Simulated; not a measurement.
Reactions of C4H6AlClO2, SMILES `[CH3][Al-]1([Cl])[O]C=CC=[O+]1`.

Computed with an electronic-structure code on PBE0-D4/def2-TZVP structures; ΔE is electronic, products minus reactants. CCSD(T)/CBS is the MP2 limit (def2-TZVPP, def2-QZVPP) plus CCSD(T) − MP2 in def2-TZVPP, frozen cores. This one scheme is used for every species. Double bonds are as drawn, so ΔE can hold a change between cis and trans. One conformer a species, not always the lowest.

Order these by ΔE at CCSD(T)/CBS, lowest first. (An estimate is asked.)
A. `[CH3][Al-]1([Cl])[O]C=CC=[O+]1` + CH₄ → `[CH3][Al]([CH3])[Cl]` + `O=C/C=C\O`
B. `[CH3][Al-]1([Cl])[O]C=CC=[O+]1` + NH₃ → `[CH3][Al]([NH2])[Cl]` + `O=C/C=C\O`
C. `[CH3][Al-]1([Cl])[O]C=CC=[O+]1` + HCl → `[CH3][Al]([Cl])[Cl]` + `O=C/C=C\O`

C (+99.4 kJ/mol), B (+169.1 kJ/mol), A (+268.6 kJ/mol).

Largest T1 diagnostic: 0.018, for `O=C/C=C\O`.

Wall-clock times of runs on species here: PBE0-D4/def2-TZVP vibrational analysis (8 runs), 1.5 s to 3.2 min each. They ran on 2 to 4 threads of AMD EPYC 7R13 or Arm Neoverse V2 (where recorded), plus one NVIDIA H100 GPU for one of the runs. Some shared hosts and GPUs; development build.
